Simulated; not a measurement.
Basis sets compared for `CN1C=CC(=C/C=C/c2scc[s+]2)C=C1`. The state is a singlet with charge 1. Geometry PBE-D4/def2-SVP. The program on 4 threads of Intel Xeon on a shared host; times are rough, and most runs start from earlier orbitals.

```xyz
27

C    -5.003    1.342    0.964
N    -3.597    0.923    0.979
C    -2.841    0.996   -0.163
C    -1.534    0.563   -0.197
C    -0.904    0.012    0.969
C     0.443   -0.448    1.022
C     1.354   -0.444   -0.029
C     2.682   -0.899    0.079
C     3.617   -0.908   -0.960
S     3.295   -0.368   -2.595
C     4.893   -0.688   -3.214
C     5.798   -1.203   -2.343
S     5.251   -1.477   -0.712
C    -1.736   -0.051    2.135
C    -3.039    0.396    2.114
H    -5.656    0.506    0.642
H    -5.303    1.667    1.977
H    -5.131    2.191    0.268
H    -3.339    1.424   -1.044
H    -0.989    0.661   -1.145
H     0.787   -0.838    1.995
H     1.028   -0.061   -1.013
H     3.025   -1.278    1.056
H     5.087   -0.462   -4.272
H     6.839   -1.458   -2.586
H    -1.336   -0.458    3.074
H    -3.689    0.356    3.000
```

| level | functions | energy (Eh) | HOMO (eV) | LUMO (eV) | wall time |
| --- | --- | --- | --- | --- | --- |
| PBE-D4/def2-SVP | 278 | -1313.8138 | -7.88 | -6.35 | 8 s |
| PBE0-D4/def2-SVP | 278 | -1313.9083 | -8.60 | -5.86 | 17 s |

Estimate the rows for PBE-D4/def2-TZVP (with forces), PBE0-D4/def2-TZVP (with forces).


```
                          level  functions  energy (Eh)  HOMO (eV)  LUMO (eV)  wall time
 PBE-D4/def2-TZVP (with forces)        549   -1314.6418      -7.88      -6.38       27 s
PBE0-D4/def2-TZVP (with forces)        549   -1314.7304      -8.56      -5.85    1.8 min
```
